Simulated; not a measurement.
The actinium ion Ac2+, 87 electrons, occupied as [Rn] 7s1 (the NIST ground configuration). Method: scalar-relativistic Kohn-Sham, PBE, spin-unpolarised, spherical densities, finite nucleus; Fermi nuclear charge, rms radius 5.6697 fm; computed with a radial shooting solver on a logarithmic mesh with Libxc functionals.

Normalised radial functions P(r) = r R(r), r in bohr:

```
   r/bohr * 5s, o 7s (the largest magnitude, 1.31, reaches the edge; | marks zero, & curves that meet)
 0.001064                             |o *
 0.001453                             |o *
 0.002002                             |o  *
 0.002735                             |o   *
 0.003736                             |o   *
 0.005145                             |o    *
 0.007029                             |o   *
 0.009679                             |o  *
  0.01322                             o *
  0.01807                            *o
  0.02488                        *   o|
  0.03399                     *     o |
   0.0468                      *     o|
  0.06394                            *o
  0.08735                             |o      *
   0.1203                             | o         *
   0.1643                             o  *
   0.2263               *          o  |
   0.3092              *            o |
   0.4224                             | o   *
   0.5817                             |   o                      *
   0.7947                             o                          *
    1.094                       o     |            *
    1.495                       o     |  *
    2.043                             *  o
    2.813                             *          o
    3.843                             *           o
    5.292                             *      o
     7.23                             * o
    9.877                             &
```

5s: eigenvalue -276.65 eV, 4 radial nodes at r = 0.0163, 0.0668, 0.173, 0.395 bohr, <r> = 0.714 bohr, 90 % of the charge inside 1.01 bohr. 7s: eigenvalue -14.657 eV, 6 radial nodes at r = 0.0163, 0.0666, 0.171, 0.377, 0.811, 1.87 bohr, <r> = 3.70 bohr, 90 % of the charge inside 5.24 bohr.

Timing: the calculation behind this took 0.17 s (wall time) on one thread (processor not recorded).
